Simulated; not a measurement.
Relaxation of CH4F2Si (intended: SMILES C[SiH](F)F; force-field geometry of the drawing). Method: B3LYP (VWN5)/def2-TZVP, restricted.

Input:
```yaml
crystal:
  periodic: [false, false, false]
  atoms:
    - { symbol: C, position_ang: [-0.9899, 0.0322, 0.1114] }
    - { symbol: Si, position_ang: [0.8638, 0.0181, -0.1079] }
    - { symbol: F, position_ang: [1.597, -0.4514, 1.3361] }
    - { symbol: F, position_ang: [1.277, -1.0698, -1.3282] }
    - { symbol: H, position_ang: [-1.3371, -0.9842, 0.389] }
    - { symbol: H, position_ang: [-1.2615, 0.7481, 0.9141] }
    - { symbol: H, position_ang: [-1.472, 0.3413, -0.8387] }
    - { symbol: H, position_ang: [1.3227, 1.3657, -0.4758] }
basis:
  gaussian: { orbitals: def2-TZVP }
hamiltonian:
  xc: b3lyp5
magnetization:
  spin_polarized: false
relax:
  f_tol: 0.004
  max_steps: 150
  escape_saddle: false
```

Output:

```
[...]
integrals: 0.06 GiB planned
929 factors; their error is unknown
mean field: 0.58 GiB planned
mean field evaluation 1: about -14409.0046 eV, gradient 6.6e1 eV
mean field evaluation 2: about -14401.8603 eV, gradient 9.2e1 eV
mean field evaluation 4: about -14416.9090 eV, gradient 4.0e0 eV
mean field evaluation 8: about -14416.9761 eV, gradient 3.7e-2 eV
mean field -14416.97606778 eV, -529.8140983135 hartree, gradient 3.8e-5 eV, S^2 0.000000; 0 other end points of the search recorded, 0 dependent functions left out
the calculation of the forces begins
reference -14416.97629213 eV, -529.8141065584 hartree; 21, 21 occupied and 133, 133 virtual orbitals, 929 factors
relax step   1: F+E_penalty+E_count = -14416.97606778 eV  Δ(F+E_penalty+E_count) = +0.000e0 eV  max|allowed force component| = 2.239e0 eV/Å  Δτ_max = 0.0000 Å  (26 SCF iters, accepted)
these checks for a lower state are left out or cut short: starts, cluster_reference, orbital_swaps, neighbouring_geometries, increment
integrals: 0.06 GiB planned
929 factors; their error is unknown
mean field: 0.58 GiB planned
mean field evaluation 16: about -14417.1175 eV, gradient 4.3e0 eV
mean field -14417.18782879 eV, -529.8218803872 hartree, gradient 6.3e-6 eV, S^2 0.000000; 0 other end points of the search recorded, 0 dependent functions left out
the calculation of the forces begins
reference -14417.18805263 eV, -529.8218886130 hartree; 21, 21 occupied and 133, 133 virtual orbitals, 929 factors
relax step   2: F+E_penalty+E_count = -14417.18782879 eV  Δ(F+E_penalty+E_count) = -2.118e-1 eV  max|allowed force component| = 1.415e0 eV/Å  Δτ_max = 0.1165 Å  (30 SCF iters, accepted)
these checks for a lower state are left out or cut short: starts, cluster_reference, orbital_swaps, neighbouring_geometries, increment
integrals: 0.06 GiB planned
929 factors; their error is unknown
mean field: 0.59 GiB planned
mean field -14417.27426513 eV, -529.8250568642 hartree, gradient 6.1e-6 eV, S^2 0.000000; 0 other end points of the search recorded, 0 dependent functions left out
the calculation of the forces begins
reference -14417.27448737 eV, -529.8250650312 hartree; 21, 21 occupied and 133, 133 virtual orbitals, 929 factors
relax step   3: F+E_penalty+E_count = -14417.27426513 eV  Δ(F+E_penalty+E_count) = -8.644e-2 eV  max|allowed force component| = 1.193e-1 eV/Å  Δτ_max = 0.0506 Å  (29 SCF iters, accepted)
these checks for a lower state are left out or cut short: starts, cluster_reference, orbital_swaps, neighbouring_geometries, increment
integrals: 0.06 GiB planned
929 factors; their error is unknown
mean field: 0.59 GiB planned
mean field evaluation 32: about -14417.2757 eV, gradient 2.4e-1 eV
mean field -14417.27581476 eV, -529.8251138121 hartree, gradient 1.1e-5 eV, S^2 0.000000; 0 other end points of the search recorded, 0 dependent functions left out
the calculation of the forces begins
reference -14417.27603711 eV, -529.8251219832 hartree; 21, 21 occupied and 133, 133 virtual orbitals, 929 factors
relax step   4: F+E_penalty+E_count = -14417.27581476 eV  Δ(F+E_penalty+E_count) = -1.550e-3 eV  max|allowed force component| = 3.442e-2 eV/Å  Δτ_max = 0.0131 Å  (31 SCF iters, accepted)
these checks for a lower state are left out or cut short: starts, cluster_reference, orbital_swaps, neighbouring_geometries, increment
integrals: 0.06 GiB planned
929 factors; their error is unknown
mean field: 0.59 GiB planned
mean field -14417.27587139 eV, -529.8251158930 hartree, gradient 2.2e-5 eV, S^2 0.000000; 0 other end points of the search recorded, 0 dependent functions left out
the calculation of the forces begins
reference -14417.27609376 eV, -529.8251240648 hartree; 21, 21 occupied and 133, 133 virtual orbitals, 929 factors
relax step   5: F+E_penalty+E_count = -14417.27587139 eV  Δ(F+E_penalty+E_count) = -5.663e-5 eV  max|allowed force component| = 2.921e-3 eV/Å  Δτ_max = 0.0034 Å  (22 SCF iters, accepted)
integrals: 0.06 GiB planned
929 factors; their error is unknown
mean field: 0.59 GiB planned
mean field -14417.27587139 eV, -529.8251158930 hartree, gradient 2.2e-5 eV, S^2 0.000000; 1 other end points of the search recorded, 0 dependent functions left out
the calculation of the forces begins
reference -14417.27609376 eV, -529.8251240648 hartree; 21, 21 occupied and 133, 133 virtual orbitals, 929 factors
Total energy: -14417.27609376 eV, -529.8251240648 hartree
Atom 0 at    -0.985154     0.021012     0.113432 Å, force     0.002921    -0.001336    -0.000048 eV/Å
Atom 1 at     0.847974     0.033525    -0.109613 Å, force     0.002056    -0.001947     0.000194 eV/Å
Atom 2 at     1.561413    -0.438537     1.239517 Å, force    -0.000666     0.001546    -0.001087 eV/Å
Atom 3 at     1.263454    -1.014377    -1.241545 Å, force    -0.000479     0.001901     0.000433 eV/Å
Atom 4 at    -1.336625    -0.976251     0.387098 Å, force    -0.002441     0.001538    -0.000062 eV/Å
Atom 5 at    -1.282292     0.716345     0.901907 Å, force    -0.000274    -0.000292     0.000329 eV/Å
Atom 6 at    -1.487817     0.319120    -0.809570 Å, force    -0.000330    -0.000392    -0.000090 eV/Å
Atom 7 at     1.419047     1.339163    -0.481226 Å, force    -0.000785    -0.001018     0.000332 eV/Å
Dipole moment:    -0.374985     0.244428    -0.011697 e Å
```

Vibrations at the relaxed geometry, end of the output:

```
Total energy: -14417.27609481 eV, -529.8251241036 hartree
Atom 0 at    -0.985155     0.021012     0.113432 Å, force     0.002947    -0.001340    -0.000050 eV/Å
Atom 1 at     0.847974     0.033525    -0.109613 Å, force     0.001994    -0.001980     0.000217 eV/Å
Atom 2 at     1.561413    -0.438537     1.239517 Å, force    -0.000641     0.001552    -0.001114 eV/Å
Atom 3 at     1.263454    -1.014377    -1.241545 Å, force    -0.000447     0.001912     0.000441 eV/Å
Atom 4 at    -1.336625    -0.976251     0.387098 Å, force    -0.002468     0.001546    -0.000061 eV/Å
Atom 5 at    -1.282292     0.716345     0.901907 Å, force    -0.000273    -0.000289     0.000327 eV/Å
Atom 6 at    -1.487817     0.319120    -0.809570 Å, force    -0.000329    -0.000388    -0.000091 eV/Å
Atom 7 at     1.419047     1.339163    -0.481226 Å, force    -0.000783    -0.001014     0.000331 eV/Å
Dipole moment:    -0.374984     0.244426    -0.011697 e Å
Vibrations: 142.54 224.35 279.10 338.70 668.56 752.51 777.06 849.35 849.89 935.43 957.34 1303.04 1453.37 1454.57 2277.19 3032.07 3104.46 3107.40 cm⁻¹, zero-point energy 1.395250 eV
```

Outcome: the intended bonds are there; minimum. Bonds are judged by distance (1.2 times the sum of covalent radii, 1.32 for bridging hydrogen, 1.5 where pieces are held stiffly; atoms across a flat four-ring of two O, N, S or halogen bridges, and doubly bridged s-block atoms, are not joined).
